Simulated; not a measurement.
Values are calculated unless marked as measured or tabulated.
U9+, 83 electrons, occupied as [Xe] 4f14 5d10 6s1 6p(1/2: 2, 3/2: 2) (not the ground configuration). Code: a radial shooting solver on a logarithmic mesh with Libxc functionals. Model: Dirac Kohn-Sham, PBE, spin-unpolarised, spherical densities, finite nucleus; Fermi nuclear charge, rms radius 5.8571 fm.

Spin-orbit splittings of the eigenvalues, e(l+1/2) - e(l-1/2), with zeta = 2 splitting/(2l+1) and mean radii in bohr:

shell,occ.,splitting (eV),zeta (eV),<r> j=l-1/2,<r> j=l+1/2
2p,6,3827,2551,0.04577,0.05599
3p,6,881.6,587.8,0.1382,0.1566
3d,10,178.9,71.57,0.1351,0.1405
4p,6,230.0,153.4,0.3182,0.3547
4d,10,42.35,16.94,0.3514,0.3623
4f,14,11.05,3.157,0.3515,0.3569
5p,6,55.27,36.85,0.6907,0.7662
5d,10,8.505,3.402,0.8477,0.8723
6p,4,13.40,8.936,1.445,1.580

Timing: the calculation behind this needed 0.18 s of wall time on one thread (processor not recorded).
